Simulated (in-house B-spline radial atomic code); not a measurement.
Atomic self-consistent-field run: Se VI (Se5+). Method: scalar-relativistic (X2C) HSE06, spin-polarised, spherical fractional occupations, Fermi nucleus of rms radius 4.14 fm. Calculated with a B-spline radial code for spherical atoms.

Command:
```bash
python run_scf.py task.json out
```
Settings (nuclear radius in fm, mass in u):
```
Z                34
configuration    [Ar] 3d10 4s1
hamiltonian      x2c
method           hse06
spin_polarised   True
nucleus          fermi
rms_radius       4.14
atomic_mass      79.91652
speed_of_light   137.035999084
```

Output (hartree, bohr):
```
 radial grid: 68 intervals, B-splines of order 8, outer radius 18.2456 bohr

 iter        energy (Eh)    residual
    1       -2412.334304    6.11e-01
    2       -2416.559007    6.47e-01
    3       -2423.093636    9.35e-02
    4       -2423.248294    1.75e-02
    5       -2423.250886    5.24e-03
    6       -2423.251143    3.26e-03
    7       -2423.251330    4.63e-05
    8       -2423.251330    7.53e-06
    9       -2423.251330    3.44e-07
   10       -2423.251330    2.19e-08

 total energy                     -2423.25133
 kinetic                            2481.2379
 electron-nucleus                  -5777.0856
 Hartree                             959.0273
 exact exchange                      -20.8374
 exchange-correlation                -65.5935

 orbital      occ     eigenvalue          <r>       <r^2>       <1/r>       r_max
 1s up      1.000      -463.9064    0.0436664  0.00257912     35.3361     0.02833
 1s down    1.000      -463.8997    0.0436668  0.00257916     35.3357     0.02833
 2s up      1.000       -62.3985     0.195403   0.0450962     7.77238      0.1643
 2s down    1.000       -62.3925     0.195416   0.0451017     7.77168      0.1643
 2p up      3.000       -55.1462     0.170945   0.0357933     7.48813      0.1316
 2p down    3.000       -55.1427     0.170948   0.0357943     7.48799      0.1316
 3s up      1.000       -10.7201     0.572148    0.376629     2.51596      0.5019
 3s down    1.000       -10.7049     0.572248    0.376671     2.51472      0.5021
 3p up      3.000        -8.4232       0.5876    0.404486     2.34316      0.5004
 3p down    3.000        -8.4129     0.586829    0.403154     2.34522      0.5005
 3d up      5.000        -4.6313      0.61968    0.474676     2.04904      0.4532
 3d down    5.000        -4.6198     0.616829     0.46942       2.055      0.4529
 4s up      1.000        -2.8446      1.54113       2.669    0.865133       1.394
```


One-electron X2C: radii and densities carry no picture-change correction, so inner-shell <1/r> comes out high (for 1s by about 2 % at Z = 33, 5 % at 54, 10 % at 75, 30 % at 118) and <r> low.

Cost: the calculation behind this took 0.52 s of wall time on one thread (processor not recorded).
